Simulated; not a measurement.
An input meant for YBr3 (charge 0, singlet; atoms displaced at random, 0.15 Å in each coordinate).

```yaml
crystal:
  periodic: [false, false, false]
  atoms:
    - {symbol: Y, position_ang: [0.100607, -0.104670, -0.102931]}
    - {symbol: Br, position_ang: [-0.938687, 2.479165, 0.173593]}
    - {symbol: Br, position_ang: [-1.238687, 2.179165, -0.126407]}
    - {symbol: Br, position_ang: [-1.457251, -2.312106, 0.062654]}
basis:
  gaussian: {orbitals: def2-TZVPD}
hamiltonian: {xc: {name: HF}}
correlation: {method: mp2, electrons: all}
output: {forces: true}
```

```sh
$ dft run in.yaml --threads 4 --pin off --events-out ev --progress --plain --max-ram 3916MiB
```

Shortened log:

```
Functional definition: HF
1461 factors; integrals over basis functions are off by at most 1.2e-3 eV
mean field evaluation 1: about -209110.5983 eV, gradient 1.4e2 eV
mean field evaluation 2: about -209114.0975 eV, gradient 1.4e2 eV
mean field evaluation 4: about -209118.7583 eV, gradient 7.1e1 eV
mean field evaluation 8: about -209131.7462 eV, gradient 1.6e0 eV
mean field evaluation 16: about -209131.9496 eV, gradient 2.9e-1 eV
mean field evaluation 32: about -209131.9440 eV, gradient 1.8e0 eV
mean field evaluation 64: about -209116.4489 eV, gradient 1.3e2 eV
mean field evaluation 96: about -209131.2698 eV, gradient 3.1e0 eV
mean field evaluation 128: about -209131.9602 eV, gradient 1.5e-1 eV
mean field evaluation 160: about -209131.9615 eV, gradient 1.1e-5 eV
mean field -209131.96150390 eV, -7685.4578305334 hartree, gradient 2.8e-6 eV, S^2 0.000000; 9 other end points of the search recorded, 0 dependent functions left out; unrestricted orbitals would lower it
unrestricted determinant -209133.64446593 eV, -7685.5196782472 hartree, S^2 1.0663
reference -209131.96150390 eV, -7685.4578305334 hartree; 58, 58 occupied and 153, 153 virtual orbitals, 1461 factors
second order -33.77343654 eV of doubles, -0.00000000 eV of singles
Total energy: -209165.73494044 eV, -7686.6989814337 hartree
Atom 0 at     0.100607    -0.104670    -0.102931 Å, force    -2.544939     3.472012     0.168922 eV/Å
Atom 1 at    -0.938687     2.479165     0.173593 Å, force  6176.347911  6173.546989  6175.704791 eV/Å
Atom 2 at    -1.238687     2.179165    -0.126407 Å, force -6174.297091 -6178.010881 -6175.872048 eV/Å
Atom 3 at    -1.457251    -2.312106     0.062654 Å, force     0.494119     0.991880    -0.001665 eV/Å
Dipole moment:     1.473054    -0.135626     0.060122 e Å
```

In this input one atom was put on top of another. Self-consistency was reached. The result belongs to that input, not to the species as meant.

In the def2 sets Y takes a core potential; there is no spin–orbit coupling. Correlated methods freeze no core orbitals; core or outer-core shells of Y, Br are correlated, in sets that lack core-valence functions. The restricted singlet (for correlated methods, its reference) is unstable: a solution with broken spin symmetry lies lower.

Cost: the run behind this (4 atoms in its input) took 45 s of wall time on 4 threads of Arm Neoverse V2. The host was shared, and the program was a development build.
